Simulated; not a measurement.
The gradient vanishes at this geometry of Ge2Te2.

```xyz
4

Ge    -1.1538     0.0000    -1.8223
Te     1.3881     0.0000    -1.4760
Ge    -0.3554     0.0000     0.4929
Te     0.1211     0.0000     2.8054
```
Charge 0, spin multiplicity 1.

Task: A frequency calculation with PBE0-D3(BJ)/def2-TZVP with def2 ECPs, restricted as run follows. What does it show?

Result: Minimum. Modes (cm⁻¹): 58, 66, 134, 183, 251, 364. The finite-difference Hessian keeps the D3 coordination weights fixed. Another start of this set ends 20.3 kcal/mol lower at this level (a puckered Ge–Te–Ge–Te ring with four equal bonds; C2v).  Spin–orbit coupling is left out, which matters for heavy atoms. The multiplicity was held at 1; other spin states were not compared, and one may lie lower.
